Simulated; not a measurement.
Nudged elastic band run: C3H9NOSe

input.yaml

```yaml
crystal:
  periodic: [false, false, false]
  atoms:
    - { symbol: C, position_ang: [-2.044978, 0.266744, 0.23303] }
    - { symbol: O, position_ang: [-0.722575, 0.277572, 0.665492] }
    - { symbol: C, position_ang: [0.124875, -0.642863, 0.084293] }
    - { symbol: "N", position_ang: [-0.15132, -1.983171, 0.520286] }
    - { symbol: Se, position_ang: [1.96159, -0.220841, 0.601282] }
    - { symbol: C, position_ang: [2.083299, 1.47866, -0.331378] }
    - { symbol: H, position_ang: [-2.58821, -0.609449, 0.596824] }
    - { symbol: H, position_ang: [-2.111285, 0.295657, -0.860379] }
    - { symbol: H, position_ang: [-2.52783, 1.155175, 0.632986] }
    - { symbol: H, position_ang: [0.066465, -0.525156, -1.00676] }
    - { symbol: H, position_ang: [0.558298, -2.620768, 0.208472] }
    - { symbol: H, position_ang: [-1.030659, -2.312004, 0.16323] }
    - { symbol: H, position_ang: [3.053342, 1.909238, -0.090597] }
    - { symbol: H, position_ang: [1.295768, 2.139368, 0.021146] }
    - { symbol: H, position_ang: [2.011319, 1.34114, -1.408527] }
basis:
  gaussian: { orbitals: def2-SVP }
hamiltonian:
  xc: hf
neb:
  order_check: false
  images: 5
  f_tol: 0.05
  max_iterations: 60
  final_atoms:
    - { symbol: C, position_ang: [-1.90409488, 0.53891642, 0.16712247] }
    - { symbol: O, position_ang: [-1.02014954, -0.41085238, 0.70669207] }
    - { symbol: C, position_ang: [0.05861259, -0.8101211, -0.03783166] }
    - { symbol: "N", position_ang: [0.39274638, -2.17360032, 0.16195486] }
    - { symbol: Se, position_ang: [1.64093781, 0.25992505, 0.50925799] }
    - { symbol: C, position_ang: [1.33913946, 1.92123868, -0.17102073] }
    - { symbol: H, position_ang: [-2.30077508, 0.19332368, -0.79264748] }
    - { symbol: H, position_ang: [-1.41791281, 1.50168231, 0.03599949] }
    - { symbol: H, position_ang: [-2.72795388, 0.63274028, 0.86998628] }
    - { symbol: H, position_ang: [-0.08913956, -0.61565275, -1.10087683] }
    - { symbol: H, position_ang: [-0.28671518, -2.77373193, -0.27218997] }
    - { symbol: H, position_ang: [0.40892468, -2.3922436, 1.143282] }
    - { symbol: H, position_ang: [1.41001103, 1.99264768, -1.25207792] }
    - { symbol: H, position_ang: [1.92104577, 2.65197594, 0.38077731] }
    - { symbol: H, position_ang: [2.55342221, -0.56694594, -0.31902788] }
  initial_path:
    images:
      - { positions_ang: [[-2.044978, 0.266744, 0.23303], [-0.722575, 0.277572, 0.665492], [0.124875, -0.642863, 0.084293], [-0.15132, -1.983171, 0.520286], [1.96159, -0.220841, 0.601282], [2.083299, 1.47866, -0.331378], [-2.58821, -0.609449, 0.596824], [-2.111285, 0.295657, -0.860379], [-2.52783, 1.155175, 0.632986], [0.066465, -0.525156, -1.00676], [0.558298, -2.620768, 0.208472], [-1.030659, -2.312004, 0.16323], [3.053342, 1.909238, -0.090597], [1.295768, 2.139368, 0.021146], [2.011319, 1.34114, -1.408527]] }
      - { positions_ang: [[-1.9967202, 0.30164496, 0.23593976], [-0.73626876, 0.22523911, 0.75385122], [0.10193981, -0.65828008, 0.09989498], [-0.08743111, -2.01033502, 0.5345797], [1.95169335, -0.18437593, 0.53782643], [1.93325081, 1.52299511, -0.37950766], [-2.54377513, -0.57665741, 0.37478401], [-1.97631509, 0.55473806, -0.79361375], [-2.55853738, 1.1025219, 0.73893206], [0.00967623, -0.55610918, -0.98206379], [0.56888251, -2.63380033, 0.13704003], [-1.01586235, -2.33849206, 0.2361473], [2.87929175, 2.00481168, -0.22675251], [1.14280225, 2.15683405, 0.0421149], [2.3054723, 1.03856713, -1.27977268]] }
      - { positions_ang: [[-1.9484624, 0.33654592, 0.23884953], [-0.74996252, 0.17290622, 0.84221045], [0.07900463, -0.67369717, 0.11549696], [-0.02354222, -2.03749903, 0.5488734], [1.94179671, -0.14791087, 0.47437085], [1.78320263, 1.56733022, -0.42763731], [-2.49934026, -0.54386583, 0.15274402], [-1.84134518, 0.81381912, -0.72684849], [-2.58924476, 1.04986881, 0.84487812], [-0.04711253, -0.58706235, -0.95736759], [0.57946701, -2.64683266, 0.06560805], [-1.0010657, -2.36498012, 0.3090646], [2.7052415, 2.10038537, -0.36290803], [0.98983649, 2.1743001, 0.0630838], [2.5996256, 0.73599427, -1.15101836]] }
      - { positions_ang: [[-1.90020461, 0.37144688, 0.24175929], [-0.76365628, 0.12057334, 0.93056967], [0.05606944, -0.68911425, 0.13109895], [0.04034668, -2.06466305, 0.5631671], [1.93190006, -0.1114458, 0.41091528], [1.63315444, 1.61166534, -0.47576697], [-2.45490539, -0.51107424, -0.06929597], [-1.70637528, 1.07290018, -0.66008324], [-2.61995214, 0.99721571, 0.95082418], [-0.1039013, -0.61801553, -0.93267138], [0.59005152, -2.65986499, -0.00582392], [-0.98626904, -2.39146817, 0.3819819], [2.53119124, 2.19595905, -0.49906354], [0.83687074, 2.19176615, 0.0840527], [2.8937789, 0.4334214, -1.02226404]] }
      - { positions_ang: [[-1.90150136, 0.42727006, 0.21688035], [-0.84915403, -0.05656857, 0.8559438], [0.05691716, -0.72944987, 0.07478874], [0.15781324, -2.10097547, 0.42942969], [1.83491264, 0.01234448, 0.44369618], [1.53514945, 1.71485645, -0.37418489], [-2.40352862, -0.27627493, -0.31041314], [-1.61022112, 1.21582755, -0.42805566], [-2.65595272, 0.8757239, 0.92387821], [-0.09898072, -0.61722794, -0.98873987], [0.29779595, -2.69782064, -0.0946126], [-0.52120447, -2.39172665, 0.6357486], [2.15746451, 2.12818859, -0.75006834], [1.19826242, 2.34516941, 0.1829609], [2.78032667, 0.09996562, -0.78785199]] }
      - { positions_ang: [[-1.90279812, 0.48309324, 0.19200141], [-0.93465178, -0.23371047, 0.78131794], [0.05776487, -0.76978549, 0.01847854], [0.27527981, -2.1372879, 0.29569227], [1.73792523, 0.13613477, 0.47647709], [1.43714446, 1.81804756, -0.27260281], [-2.35215185, -0.04147563, -0.55153031], [-1.51406697, 1.35875493, -0.19602808], [-2.6919533, 0.75423209, 0.89693225], [-0.09406014, -0.61644035, -1.04480835], [0.00554039, -2.73577629, -0.18340128], [-0.05613989, -2.39198512, 0.8895153], [1.78373777, 2.06041814, -1.00107313], [1.55965409, 2.49857267, 0.28186911], [2.66687444, -0.23349016, -0.55343994]] }
      - { positions_ang: [[-1.90409488, 0.53891642, 0.16712247], [-1.02014954, -0.41085238, 0.70669207], [0.05861259, -0.8101211, -0.03783166], [0.39274638, -2.17360032, 0.16195486], [1.64093781, 0.25992505, 0.50925799], [1.33913946, 1.92123868, -0.17102073], [-2.30077508, 0.19332368, -0.79264748], [-1.41791281, 1.50168231, 0.03599949], [-2.72795388, 0.63274028, 0.86998628], [-0.08913956, -0.61565275, -1.10087683], [-0.28671518, -2.77373193, -0.27218997], [0.40892468, -2.3922436, 1.143282], [1.41001103, 1.99264768, -1.25207792], [1.92104577, 2.65197594, 0.38077731], [2.55342221, -0.56694594, -0.31902788]] }
```

Launched with:

```bash
$ dft run input.yaml --threads 2 --pin off --max-ram 3072MiB --backend cpu --events-out ev --progress --plain --runs-dir out
```

Output, in part (warnings, iteration lines):

```
NEB end point (image 0): max|allowed force component| = 8.144e-3 eV/Å (the criterion of neb.relax_end_points is 1.000e-2)
NEB end point (image 6): max|allowed force component| = 1.792e-2 eV/Å (the criterion of neb.relax_end_points is 1.000e-2)
NEB iter   1: max|band force component| = 2.856e1 eV/Å  barrier→ = 12.4925 eV  barrier← = 9.4419 eV  Δτ_max = 0.2000 Å  (309 SCF iters)
NEB iter   2: max|band force component| = 4.714e0 eV/Å  barrier→ = 5.2643 eV  barrier← = 2.2137 eV  Δτ_max = 0.2000 Å  (186 SCF iters)
NEB iter   3: max|band force component| = 1.815e0 eV/Å  barrier→ = 4.6975 eV  barrier← = 1.6469 eV  Δτ_max = 0.2000 Å  (178 SCF iters)
NEB iter   4: max|band force component| = 1.048e0 eV/Å  barrier→ = 4.0178 eV  barrier← = 0.9672 eV  Δτ_max = 0.2000 Å  (177 SCF iters)
NEB iter   5: max|band force component| = 6.737e-1 eV/Å  barrier→ = 3.7439 eV  barrier← = 0.6933 eV  Δτ_max = 0.1994 Å  (174 SCF iters)
NEB iter   6: max|band force component| = 5.853e-1 eV/Å  barrier→ = 3.6903 eV  barrier← = 0.6397 eV  Δτ_max = 0.2000 Å  (176 SCF iters)
NEB iter   7: max|band force component| = 3.789e-1 eV/Å  barrier→ = 3.7004 eV  barrier← = 0.6498 eV  CI = image 3  Δτ_max = 0.1956 Å  (175 SCF iters)
NEB iter   8: max|band force component| = 1.658e0 eV/Å  barrier→ = 3.9111 eV  barrier← = 0.8605 eV  CI = image 3  Δτ_max = 0.0998 Å  (176 SCF iters)
NEB iter   9: max|band force component| = 1.387e0 eV/Å  barrier→ = 3.9379 eV  barrier← = 0.8873 eV  CI = image 3  Δτ_max = 0.2000 Å  (176 SCF iters)
NEB iter  10: max|band force component| = 1.302e0 eV/Å  barrier→ = 3.9562 eV  barrier← = 0.9056 eV  CI = image 3  Δτ_max = 0.2000 Å  (179 SCF iters)
NEB iter  11: max|band force component| = 1.181e0 eV/Å  barrier→ = 4.0059 eV  barrier← = 0.9553 eV  CI = image 3  Δτ_max = 0.2000 Å  (179 SCF iters)
NEB iter  12: max|band force component| = 1.077e0 eV/Å  barrier→ = 4.0312 eV  barrier← = 0.9806 eV  CI = image 3  Δτ_max = 0.2000 Å  (178 SCF iters)
NEB iter  13: max|band force component| = 1.618e0 eV/Å  barrier→ = 4.2387 eV  barrier← = 1.1881 eV  CI = image 3  Δτ_max = 0.1965 Å  (176 SCF iters)
NEB iter  14: max|band force component| = 1.753e0 eV/Å  barrier→ = 4.3291 eV  barrier← = 1.2785 eV  CI = image 3  Δτ_max = 0.1987 Å  (174 SCF iters)
NEB iter  15: max|band force component| = 1.613e0 eV/Å  barrier→ = 4.4176 eV  barrier← = 1.3670 eV  CI = image 3  Δτ_max = 0.1995 Å  (176 SCF iters)
NEB iter  16: max|band force component| = 1.309e0 eV/Å  barrier→ = 4.4265 eV  barrier← = 1.3759 eV  CI = image 3  Δτ_max = 0.1999 Å  (178 SCF iters)
NEB iter  17: max|band force component| = 1.375e0 eV/Å  barrier→ = 4.3887 eV  barrier← = 1.3381 eV  CI = image 3  Δτ_max = 0.1953 Å  (176 SCF iters)
NEB iter  18: max|band force component| = 1.484e0 eV/Å  barrier→ = 4.2810 eV  barrier← = 1.2304 eV  CI = image 3  Δτ_max = 0.1982 Å  (177 SCF iters)
NEB iter  19: max|band force component| = 1.297e0 eV/Å  barrier→ = 4.1469 eV  barrier← = 1.0964 eV  CI = image 3  Δτ_max = 0.1963 Å  (181 SCF iters)
NEB iter  20: max|band force component| = 7.729e-1 eV/Å  barrier→ = 4.0252 eV  barrier← = 0.9746 eV  CI = image 3  Δτ_max = 0.1999 Å  (178 SCF iters)
NEB iter  21: max|band force component| = 8.604e-1 eV/Å  barrier→ = 3.9823 eV  barrier← = 0.9317 eV  CI = image 3  Δτ_max = 0.2000 Å  (176 SCF iters)
NEB iter  22: max|band force component| = 1.436e0 eV/Å  barrier→ = 4.0422 eV  barrier← = 0.9916 eV  CI = image 3  Δτ_max = 0.1004 Å  (178 SCF iters)
NEB iter  23: max|band force component| = 9.723e-1 eV/Å  barrier→ = 3.9461 eV  barrier← = 0.8956 eV  CI = image 3  Δτ_max = 0.2000 Å  (177 SCF iters)
NEB iter  24: max|band force component| = 6.924e-1 eV/Å  barrier→ = 3.8436 eV  barrier← = 0.7930 eV  CI = image 3  Δτ_max = 0.1986 Å  (176 SCF iters)
NEB iter  25: max|band force component| = 7.245e-1 eV/Å  barrier→ = 3.7152 eV  barrier← = 0.6646 eV  CI = image 3  Δτ_max = 0.2000 Å  (178 SCF iters)
NEB iter  26: max|band force component| = 9.690e-1 eV/Å  barrier→ = 3.6787 eV  barrier← = 0.6282 eV  CI = image 4  Δτ_max = 0.1012 Å  (175 SCF iters)
NEB iter  27: max|band force component| = 5.653e-1 eV/Å  barrier→ = 3.6966 eV  barrier← = 0.6461 eV  CI = image 4  Δτ_max = 0.1002 Å  (175 SCF iters)
NEB iter  28: max|band force component| = 9.202e-1 eV/Å  barrier→ = 3.7041 eV  barrier← = 0.6535 eV  CI = image 4  Δτ_max = 0.0501 Å  (172 SCF iters)
NEB iter  29: max|band force component| = 2.636e-1 eV/Å  barrier→ = 3.7020 eV  barrier← = 0.6514 eV  CI = image 4  Δτ_max = 0.1005 Å  (177 SCF iters)
NEB iter  30: max|band force component| = 1.589e-1 eV/Å  barrier→ = 3.6925 eV  barrier← = 0.6419 eV  CI = image 4  Δτ_max = 0.1004 Å  (174 SCF iters)
NEB iter  31: max|band force component| = 1.589e-1 eV/Å  barrier→ = 3.6838 eV  barrier← = 0.6332 eV  CI = image 4  Δτ_max = 0.1005 Å  (174 SCF iters)
NEB iter  32: max|band force component| = 4.479e-1 eV/Å  barrier→ = 3.6761 eV  barrier← = 0.6255 eV  CI = image 4  Δτ_max = 0.0501 Å  (175 SCF iters)
NEB iter  33: max|band force component| = 1.233e-1 eV/Å  barrier→ = 3.6719 eV  barrier← = 0.6213 eV  CI = image 4  Δτ_max = 0.1011 Å  (176 SCF iters)
NEB iter  34: max|band force component| = 2.332e-1 eV/Å  barrier→ = 3.6638 eV  barrier← = 0.6132 eV  CI = image 4  Δτ_max = 0.0503 Å  (174 SCF iters)
NEB iter  35: max|band force component| = 2.357e-1 eV/Å  barrier→ = 3.6610 eV  barrier← = 0.6104 eV  CI = image 4  Δτ_max = 0.0502 Å  (172 SCF iters)
NEB iter  36: max|band force component| = 2.312e-1 eV/Å  barrier→ = 3.6561 eV  barrier← = 0.6055 eV  CI = image 4  Δτ_max = 0.0501 Å  (176 SCF iters)
NEB iter  37: max|band force component| = 2.250e-1 eV/Å  barrier→ = 3.6503 eV  barrier← = 0.5997 eV  CI = image 4  Δτ_max = 0.0501 Å  (176 SCF iters)
NEB iter  38: max|band force component| = 2.770e-1 eV/Å  barrier→ = 3.6502 eV  barrier← = 0.5996 eV  CI = image 4  Δτ_max = 0.0501 Å  (173 SCF iters)
NEB iter  39: max|band force component| = 2.732e-1 eV/Å  barrier→ = 3.6490 eV  barrier← = 0.5984 eV  CI = image 4  Δτ_max = 0.0501 Å  (175 SCF iters)
NEB iter  40: max|band force component| = 2.563e-1 eV/Å  barrier→ = 3.6501 eV  barrier← = 0.5995 eV  CI = image 4  Δτ_max = 0.0501 Å  (177 SCF iters)
NEB iter  41: max|band force component| = 2.532e-1 eV/Å  barrier→ = 3.6436 eV  barrier← = 0.5930 eV  CI = image 4  Δτ_max = 0.0500 Å  (175 SCF iters)
NEB iter  42: max|band force component| = 3.039e-1 eV/Å  barrier→ = 3.6364 eV  barrier← = 0.5858 eV  CI = image 4  Δτ_max = 0.0500 Å  (167 SCF iters)
NEB iter  43: max|band force component| = 3.448e-1 eV/Å  barrier→ = 3.6279 eV  barrier← = 0.5773 eV  CI = image 4  Δτ_max = 0.1000 Å  (169 SCF iters)
NEB iter  44: max|band force component| = 4.276e-1 eV/Å  barrier→ = 3.6073 eV  barrier← = 0.5567 eV  CI = image 4  Δτ_max = 0.1969 Å  (165 SCF iters)
NEB iter  45: max|band force component| = 7.258e-1 eV/Å  barrier→ = 3.7391 eV  barrier← = 0.6885 eV  CI = image 3  Δτ_max = 0.1964 Å  (164 SCF iters)
NEB iter  46: max|band force component| = 1.294e0 eV/Å  barrier→ = 3.6860 eV  barrier← = 0.6354 eV  CI = image 3  Δτ_max = 0.0998 Å  (173 SCF iters)
NEB iter  47: max|band force component| = 1.284e0 eV/Å  barrier→ = 3.6569 eV  barrier← = 0.6063 eV  CI = image 3  Δτ_max = 0.0997 Å  (173 SCF iters)
NEB iter  48: max|band force component| = 1.198e0 eV/Å  barrier→ = 3.6935 eV  barrier← = 0.6429 eV  CI = image 3  Δτ_max = 0.2000 Å  (171 SCF iters)
NEB iter  49: max|band force component| = 1.236e0 eV/Å  barrier→ = 3.7560 eV  barrier← = 0.7054 eV  CI = image 3  Δτ_max = 0.1985 Å  (171 SCF iters)
NEB iter  50: max|band force component| = 1.140e0 eV/Å  barrier→ = 3.8643 eV  barrier← = 0.8137 eV  CI = image 3  Δτ_max = 0.1953 Å  (173 SCF iters)
NEB iter  51: max|band force component| = 1.159e0 eV/Å  barrier→ = 3.9477 eV  barrier← = 0.8971 eV  CI = image 3  Δτ_max = 0.1947 Å  (174 SCF iters)
NEB iter  52: max|band force component| = 1.596e0 eV/Å  barrier→ = 3.8880 eV  barrier← = 0.8374 eV  CI = image 3  Δτ_max = 0.1981 Å  (175 SCF iters)
NEB iter  53: max|band force component| = 1.355e0 eV/Å  barrier→ = 3.7748 eV  barrier← = 0.7242 eV  CI = image 3  Δτ_max = 0.1947 Å  (174 SCF iters)
NEB iter  54: max|band force component| = 1.681e0 eV/Å  barrier→ = 3.5805 eV  barrier← = 0.5299 eV  CI = image 3  Δτ_max = 0.1997 Å  (170 SCF iters)
NEB iter  55: max|band force component| = 7.359e-1 eV/Å  barrier→ = 3.4951 eV  barrier← = 0.4445 eV  CI = image 3  Δτ_max = 0.1886 Å  (172 SCF iters)
NEB iter  56: max|band force component| = 6.041e-1 eV/Å  barrier→ = 3.4805 eV  barrier← = 0.4299 eV  CI = image 3  Δτ_max = 0.1993 Å  (176 SCF iters)
NEB iter  57: max|band force component| = 6.073e-1 eV/Å  barrier→ = 3.4439 eV  barrier← = 0.3933 eV  CI = image 3  Δτ_max = 0.1001 Å  (173 SCF iters)
NEB iter  58: max|band force component| = 1.842e-1 eV/Å  barrier→ = 3.4522 eV  barrier← = 0.4016 eV  CI = image 3  Δτ_max = 0.1971 Å  (172 SCF iters)
NEB iter  59: max|band force component| = 2.905e-1 eV/Å  barrier→ = 3.4635 eV  barrier← = 0.4129 eV  CI = image 3  Δτ_max = 0.1004 Å  (172 SCF iters)
NEB iter  60: max|band force component| = 4.432e-1 eV/Å  barrier→ = 3.4664 eV  barrier← = 0.4158 eV  CI = image 3  Δτ_max = 0.1962 Å  (174 SCF iters)
Error: NEB band did not converge after 60 iterations: max|band force component| = 4.43e-1 eV/Å (threshold 5.0e-2); raise `neb.max_iterations` in a new run, which can start from the last band evaluated (`neb.initial_path`, with `crystal.atoms` and `neb.final_atoms` set to its first and last images), …
```

It did not converge within its limit. The band didn't meet its force threshold, so its energies are provisional: the largest band force was still 0.44 eV/Å, and over the last iterations the top moved between 3.45 and 3.47 eV. Neighbouring images lie up to 2.2 Å apart, so the band is torn or far too coarse. Inner images lie below an end point, which means an intermediate or an end that isn't the lowest structure nearby. The orbitals stay closed-shell, which can raise the energy where a bond breaks towards radicals; this wasn't checked here.

Final band (atoms are numbered from 1 in the order of the input):

```
image  path coordinate (Å)  energy (kcal/mol)  C6–H15 (Å)  Se5–H15 (Å)
    0                 0.00                0.0        1.09         2.55
    1                 1.99               -5.5        1.09         2.54
    2                 3.98                2.0        1.09         2.37
    3                 5.97               79.9        2.69         1.46
    4                 8.15               75.1        2.73         1.48
    5                10.25               73.9        2.75         1.48
    6                12.35               70.3        2.77         1.48
```

Run time: 18 min on 2 threads of Arm Neoverse V1, on a shared host, peak memory 0.46 GiB.
